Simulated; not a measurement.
Reactions of `[CH3][Zn][NH][AlH2]`.

Isolated molecules relaxed with PBE0-D4/def2-TZVP; ΔE leaves out vibrations. CBS: MP2 limit from def2 TZ/QZ plus the TZ coupled-cluster correction, frozen cores. This one scheme is used for every species, atoms too. For atomizations the MP2-based limit and the directly extrapolated one differ by several kJ/mol either way, and by 10 to 25 for some Ge, Se and Sn compounds, so smaller differences from it don't rank the levels. Functionals use def2-TZVPP. Open shells (•) are unrestricted, without spin–orbit coupling. Spin–orbit coupling would lower the free atoms: a little for Al, C. Bonds to Ga, Zn are less sure, by a few kJ/mol each and by 10 to 20 or more in all where they break to atoms, as the def2 sets lack core-valence functions. Scalar relativity is left out up to krypton. One conformer a species, not always the lowest. Close contacts that the SMILES don't draw, and that count in the energies: Cl···Zn 2.90 Å in `[CH3][Zn][S][Si](Cl)(Cl)Cl`.

| reaction | B2PLYP (eV) | CCSD(T)/CBS(def2) (eV) |
| --- | --- | --- |
| `[CH3][Zn][NH][AlH2]` + `N=CO` → `[CH3][Zn][O]C=N` + `[NH2][AlH2]` | -0.17 | -0.15 |
| `[CH3][Zn][NH][AlH2]` + `C#CO` → `C#C[O][Zn][CH3]` + `[NH2][AlH2]` | -0.58 | -0.53 |
| `[CH3][Zn][NH][AlH2]` + CH₃SH → `C[S][Zn][CH3]` + `[NH2][AlH2]` | -0.52 | -0.54 |
| `[CH3][Zn][NH][AlH2]` + `C[SiH2]CS` → `C[SiH2]C[S][AlH2]` + `[CH3][Zn][NH2]` | 0.39 | 0.31 |
| `[CH3][Zn][NH][AlH2]` + `CNC` → `[CH3][Zn][N](C)C` + `[NH2][AlH2]` | 0.26 | 0.27 |
| `[CH3][Zn][NH][AlH2]` + `N=C(N)O` → `N/C(O)=[N]\[AlH2]` + `[CH3][Zn][NH2]` | 0.02 | 0.06 |
| `[CH3][Zn][NH][AlH2]` → Al• + C• + 6 H• + N• + Zn (atom) | 31.04 | 31.45 |
| `[CH3][Zn][NH][AlH2]` + `[NH2][AlH][GaH2]` → `[NH2][Al]([AlH2])[GaH2]` + `[CH3][Zn][NH2]` | 1.23 | 1.16 |
| `[CH3][Zn][NH][AlH2]` + H₂ → `[CH3][ZnH]` + `[NH2][AlH2]` | 0.14 | 0.22 |
| `[CH3][Zn][NH][AlH2]` + `S[Si](Cl)(Cl)Cl` → `[CH3][Zn][S][Si](Cl)(Cl)Cl` + `[NH2][AlH2]` | -0.92 | -1.01 |

Largest T1 diagnostic: 0.018, for Al•.

Wall times of runs on species here (2 to 14 atoms): PBE0-D4/def2-TZVPP single point (21 runs), 0.05 to 7.5 s each on 2 to 4 threads, plus one NVIDIA H100 GPU for one of the runs; PBE0-D4/def2-TZVP vibrational analysis (19 runs), 0.15 s to 2.9 min each on 2 to 4 threads, plus one NVIDIA H100 GPU for 3 of the runs. They ran on various AMD EPYC, Arm Neoverse and Intel Xeon processors (where recorded). Some hosts and some GPUs were shared, so the times are rough. The program was a development build.
